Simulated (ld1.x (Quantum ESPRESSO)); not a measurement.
What the settings do to the TM potential of Ho (Z = 67)

Base potential:

holmium (Ho), norm-conserving Troullier–Martins (Kleinman–Bylander form), made with ld1.x (Quantum ESPRESSO) 7.5 (Wu–Cohen, scalar-relativistic). Core [Kr] 4d10 4f10, reference 5s2 5p6 5d1 6s1.5 6p0 (charge +0.5). Waves: 5s (bound): rc 2.15 bohr; 5p (bound): rc 1.50 bohr; 5d (bound): rc 3.10 bohr. Local part: all-electron potential smoothed inside 1.95 bohr (lloc = -1). Core correction: a·sin(br)/r model core, default radius (core density twice the valence density).

Occupied shells without a wave of their own: 6s. They enter only through the test configuration that unscreens the potential, and ld1.x also counts them in the model core charge.

Cutoffs, loose and tight: the cutoffs (Ry, on a coarse ladder) from which the occupation-weighted sum of valence levels, in a spherical-Bessel basis at the reference potential, stays within 10 and 1 mRy of its value at 400 Ry. They do not see the model core or the augmentation charge, which bear on the density cutoff. Test errors are all-electron minus pseudo excitation energies from the reference, over the configurations 5s2 5p6 5d1 6s2 6p0; 5s2 5p6 5d1 6s1 6p0; 5s2 5p6 5d1 6s0 6p0; 5s1 5p6 5d1 6s2 6p0; 5s2 5p6 5d1 6s1 6p1; 5s2 5p6 5d2 6s0 6p0; 5s2 5p6 5d1.5 6s1.5 6p0. A dash means not determined; rows that change the core or the reference have their own tests.

With those shells counted twice in exchange and correlation these files are broken, and their errors move erratically; no question is asked of them.

A true bound ghost makes a file unfit for plane-wave use even where its test errors are small: the radial tests pick states by their node count and pass the ghost by.

```tsv
change	outcome	cutoff, loose	cutoff, tight	bound ghosts	largest test error (meV)
base	generated	70 Ry	90 Ry	none	-860
all radii but the core radius scaled by about 0.80 (s 1.72, p 1.20, d 2.48 bohr); local potential all-electron potential smoothed inside 1.56 bohr (lloc = -1)	generated, misses its reference levels by 0.51 eV	90 Ry	180 Ry	none	-1747
all radii but the core radius scaled by about 0.91 (s 1.96, p 1.36, d 2.82 bohr); local potential all-electron potential smoothed inside 1.78 bohr (lloc = -1)	generated, misses its reference levels by 0.31 eV	80 Ry	100 Ry	none	-1227
all radii but the core radius scaled by about 1.12 (s 2.40, p 1.68, d 3.46 bohr); local potential all-electron potential smoothed inside 2.18 bohr (lloc = -1)	generated, misses its reference levels by 0.21 eV	40 Ry	80 Ry	p	+2848
all radii but the core radius scaled by about 1.28 (s 2.74, p 1.92, d 3.96 bohr); local potential all-electron potential smoothed inside 2.48 bohr (lloc = -1)	failed: run_pseudo: Errors in PS-KS equation	–	–	–	–
all radii but the core radius scaled by about 1.40 (s 3.00, p 2.10, d 4.32 bohr); local potential all-electron potential smoothed inside 2.72 bohr (lloc = -1)	generated, misses its reference levels by 1.07 eV	25 Ry	35 Ry	none	-2940
```

Reading the sweep of the scale of all radii but the core radius (base = 1) (base included, trends over the rows without a ghost): The loose cutoff falls from 90 Ry at 0.8 to 25 Ry at 1.4. A larger radius leaves more room for a smooth pseudo-wave, so fewer plane waves are needed; a smaller one forces it to follow the all-electron wave where it bends sharply. The median size of the test errors (rows with all tests solved) is not monotonic: lowest 148.2 meV at 1, highest 602.9 meV at 1.4. Bound ghosts are found at 1.12. The generation fails at 1.28.

Run times: 6 timed runs behind this (1 unconverged or failed) lasted 0.91 to 3.8 s of wall time each (median 2.5 s), on one thread (processor not recorded).
